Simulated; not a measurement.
The numbers below are computed, except where a source is named.
Species: Rn+. Configuration: [Hg] 6p5. Level of theory: Dirac Kohn-Sham, OLYP, spin-unpolarised, spherical densities, finite nucleus; open shells are shared between the two j in proportion to 2j + 1; Fermi nuclear charge, rms radius 5.6915 fm (a radial shooting solver on a logarithmic mesh with Libxc functionals).

Radial electron density D(r) = 4 pi r^2 rho(r):

```
   r/bohr * D(r) (the largest magnitude, 158, reaches the edge; | marks zero)
 0.002931 |                     *
 0.004069 |                             *
 0.005604 |                                    *
 0.007779 |                                          *
  0.01071 |                                            *
  0.01487 |                                         *
  0.02048 |                                       *
  0.02843 |                                            *
  0.03915 |                                                      *
  0.05435 |                                                      *
  0.07485 |                                             *
   0.1039 |                                                 *
   0.1431 |                                                    *
   0.1986 |                                  *
   0.2735 |                                  *
   0.3797 |                                 *
   0.5229 |                *
   0.7202 |          *
   0.9997 |       *
    1.377 |   *
    1.911 | *
    2.632 |*
    3.654 *
    5.032 *
    6.985 *
```

D(r) has 4 maxima, at r = 0.00997, 0.0463, 0.129, 0.326 bohr, and minima at 0.0198, 0.0824, 0.231 bohr, inside which lie 2.04, 11.02, 30.06 electrons.

Time and hardware: the calculation behind this needed 0.24 s of wall time on one thread (processor not recorded).
